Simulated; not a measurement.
`BC(O)OC` and `BSC(O)OC` differ in one atom or group.

PBE0-D4/def2-TZVP geometries, multiplicity 1. Each molecule was computed in one conformer, which needn't be the lowest.

```
                                          property  `BC(O)OC`
             HOMO energy (ωB97M-V/def2-TZVPP) / eV     -10.45
              HOMO–LUMO gap (PBE0/def2-TZVPP) / eV       8.35
             LUMO energy (ωB97M-V/def2-TZVPP) / eV       1.76
size of the dipole moment (ωB97M-V/def2-TZVPP) / D       3.89
                 LUMO energy (PBE/def2-TZVPP) / eV      -0.70
               HOMO energy (B3LYP/def2-TZVPP) / eV      -7.91
```

(1) Give the same properties after the change, and the shifts. (Estimate.)

## Answers

(1) The calculation gave: 
```csv
property,`BSC(O)OC`,shift
HOMO energy (ωB97M-V/def2-TZVPP) / eV,-10.07,0.38
HOMO–LUMO gap (PBE0/def2-TZVPP) / eV,6.67,-1.68
LUMO energy (ωB97M-V/def2-TZVPP) / eV,0.74,-1.02
size of the dipole moment (ωB97M-V/def2-TZVPP) / D,1.67,-2.22
LUMO energy (PBE/def2-TZVPP) / eV,-2.09,-1.39
HOMO energy (B3LYP/def2-TZVPP) / eV,-7.64,0.27
```

With PBE0 the HOMO rises by 0.26 eV and the LUMO falls by 1.42 eV, so the gap narrows by about 1.68 eV. PBE moves the HOMO by 0.22 eV and ωB97M-V by 0.38 eV. Dipoles are sizes alone; their direction can turn.

B3LYP here is the variant with VWN-RPA as its local correlation; programs differ in this.

Positive LUMOs are unbound, so they and the gaps depend on the basis.

Wall times of runs on species here (12 to 13 atoms): PBE0-D4/def2-TZVPP single point (2 runs), 2.6 to 4 s each on 2 to 4 threads, plus one NVIDIA H100 GPU for one of the runs; PBE0-D4/def2-TZVP vibrational analysis, 2.4 min on 4 threads. The processor was AMD EPYC 7R13 (where recorded). Some hosts and some GPUs were shared with other jobs. The program was a development build.
